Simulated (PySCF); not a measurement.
H12NiO6, charge +2, quintet, geometry from GFN2-xTB of the parent state (such geometries of metal compounds can be far from the true shape) (another spin typed on purpose, not shown lowest); DF-HF/6-31G in PySCF.

Input for PySCF:
```python
from pyscf import gto, scf

mol = gto.M(
    atom='''
Ni    0.000000    0.000000    0.000000
O    -0.735553    1.843576   -0.772697
H    -1.574761    1.839847   -1.251578
H    -0.164271    2.473733   -1.230213
O     1.671991    0.968439    0.896349
H     1.592031    1.817263    1.350096
H     2.503489    0.999858    0.405193
O     1.197250   -0.322544   -1.731885
H     1.767368   -1.102198   -1.758672
H     0.849415   -0.209270   -2.625731
O    -1.197250    0.322544    1.731885
H    -1.767368    1.102198    1.758672
H    -0.849415    0.209270    2.625731
O    -1.671991   -0.968439   -0.896349
H    -1.592031   -1.817263   -1.350096
H    -2.503489   -0.999858   -0.405193
O     0.735553   -1.843576    0.772697
H     0.164271   -2.473733    1.230213
H     1.574761   -1.839847    1.251578
''',
    basis='6-31g',
    charge=2,
    spin=4,
    verbose=3,
)

mf = scf.ROHF(mol)
mf = mf.density_fit(auxbasis='def2-universal-jkfit')
mf.kernel()
mf.analyze()
```

Q: Predict the main parts of the log of this PySCF run.

A: 
```
SCF not converged.
SCF energy = -1961.96248543974
**** MO energy ****
                Roothaan           | alpha              | beta
MO #1   energy= -306.294026600109  | -306.290367805646  | -306.287070413695  occ= 2
MO #2   energy= -38.6203243918812  | -38.674141825752   | -38.5561827458259  occ= 2
MO #3   energy= -33.6498320559383  | -33.7046263196636  | -33.5851361538726  occ= 2
MO #4   energy= -33.6474454001895  | -33.7000084431333  | -33.5850671598132  occ= 2
MO #5   energy= -33.6424213688768  | -33.6884911640019  | -33.584940840979   occ= 2
MO #6   energy= -20.9267524474823  | -20.930429056507   | -20.9260337948993  occ= 2
MO #7   energy= -20.9265896839281  | -20.9287289954092  | -20.9244046086612  occ= 2
MO #8   energy= -20.9261103300977  | -20.9278366161892  | -20.9235547885127  occ= 2
MO #9   energy= -20.9259572334283  | -20.9271320965285  | -20.9228645141606  occ= 2
MO #10  energy= -20.9258027613392  | -20.9283579582668  | -20.9241336825531  occ= 2
MO #11  energy= -20.9257521588744  | -20.9291574621405  | -20.9249016655981  occ= 2
MO #12  energy= -5.51935113753125  | -5.66400232437455  | -5.36689445647678  occ= 2
MO #13  energy= -3.90005877847972  | -4.08446822039856  | -3.70848572323971  occ= 2
MO #14  energy= -3.89852042095992  | -4.07596129573027  | -3.71387419176196  occ= 2
MO #15  energy= -3.89440588510923  | -4.05297644809379  | -3.72763855042458  occ= 2
MO #16  energy= -1.72414615968025  | -1.72993042340843  | -1.71839104701709  occ= 2
MO #17  energy= -1.71592653259686  | -1.72190485954715  | -1.71026200819297  occ= 2
MO #18  energy= -1.71500409534508  | -1.72111234291464  | -1.70948014265807  occ= 2
MO #19  energy= -1.71457343252352  | -1.71993339557595  | -1.70839040630846  occ= 2
MO #20  energy= -1.71284566705026  | -1.71921824707792  | -1.70708531219898  occ= 2
MO #21  energy= -1.71231187246783  | -1.7180552268727   | -1.70598391202794  occ= 2
MO #22  energy= -1.30259473673828  | -1.35335810258135  | -1.24332179916083  occ= 2
MO #23  energy= -1.29889162552521  | -1.35000851653646  | -1.23830639469281  occ= 2
MO #24  energy= -1.08007924915083  | -1.08342636950056  | -1.07676807932312  occ= 2
MO #25  energy= -1.07646342574271  | -1.07930857935487  | -1.07366305741972  occ= 2
MO #26  energy= -1.06837329748271  | -1.07106336903824  | -1.06619116844142  occ= 2
MO #27  energy= -1.0680928507433   | -1.07027475045486  | -1.06546448097426  occ= 2
MO #28  energy= -1.06529140887685  | -1.06815956833374  | -1.0629689207707   occ= 2
MO #29  energy= -1.06440155996811  | -1.06665816043799  | -1.06160423570337  occ= 2
MO #30  energy= -1.03156526524534  | -1.04370315439432  | -1.01874529169316  occ= 2
MO #31  energy= -0.977968029024364 | -1.00125397595284  | -0.954090312211085 occ= 2
MO #32  energy= -0.969967842024041 | -0.979127801874148 | -0.960774430068437 occ= 2
MO #33  energy= -0.968706046860606 | -0.97825418041221  | -0.959096733927043 occ= 2
MO #34  energy= -0.96803900798955  | -0.977056803800674 | -0.957839475561413 occ= 2
MO #35  energy= -0.965835255409263 | -0.988280718390497 | -0.944216214359957 occ= 2
MO #36  energy= -0.884725193861192 | -0.892227099500195 | -0.877035538744572 occ= 2
MO #37  energy= -0.881095685271862 | -0.888263667471602 | -0.873590839758331 occ= 2
MO #38  energy= -0.875922127666387 | -0.881110498575551 | -0.870863912798159 occ= 2
MO #39  energy= -0.875707150265536 | -0.880369661967884 | -0.869955084847039 occ= 2
MO #40  energy= -0.864650563847874 | -0.867968934309176 | -0.86057109076978  occ= 2
MO #41  energy= -0.863558151472006 | -0.86841689946688  | -0.85792784429521  occ= 2
MO #42  energy= -0.818368430313392 | -1.40586496310656  | -0.22920428795814  occ= 1
MO #43  energy= -0.786049185786167 | -1.34932605449014  | -0.219496289654692 occ= 1
MO #44  energy= -0.772423222982714 | -1.33343332531811  | -0.202848363440792 occ= 1
MO #45  energy= -0.278062306233832 | -0.398111385391589 | -0.156812974347186 occ= 1
MO #46  energy= -0.155331052015393 | -0.168362118580011 | -0.142202989838252 occ= 0
MO #47  energy= -0.154937490547472 | -0.167727194257218 | -0.141904258371817 occ= 0
MO #48  energy= -0.151608102708635 | -0.164213574480411 | -0.138842756434835 occ= 0
MO #49  energy= -0.0626536666883015 | -0.0874717273576248 | -0.0366882039568571 occ= 0
MO #50  energy= -0.0576558873838668 | -0.063590157846472 | -0.0519274595586029 occ= 0
MO #51  energy= -0.0574541451824634 | -0.0631393165053258 | -0.0515234272255067 occ= 0
MO #52  energy= -0.0270751361848416 | -0.0331798517465796 | -0.0207236750716198 occ= 0
MO #53  energy= -0.0107144634112966 | -0.0152197258331603 | -0.00618168658461281 occ= 0
 ** Mulliken atomic charges  **
charge of    0Ni =      1.78582
charge of    1O =     -0.71687
charge of    2H =      0.37604
charge of    3H =      0.37500
charge of    4O =     -0.71495
charge of    5H =      0.37522
charge of    6H =      0.37646
charge of    7O =     -0.71448
charge of    8H =      0.37610
charge of    9H =      0.37505
charge of   10O =     -0.71431
charge of   11H =      0.37613
charge of   12H =      0.37509
charge of   13O =     -0.71554
charge of   14H =      0.37514
charge of   15H =      0.37630
charge of   16O =     -0.71700
charge of   17H =      0.37494
charge of   18H =      0.37589

WARN: System has nonzero charge 2; the dipole moment is origin-dependent.
Location of origin: [0. 0. 0.]

Dipole moment(X, Y, Z, Debye):  0.00662,  0.01225,  0.00494
```

The run did not converge; its last values are not results.
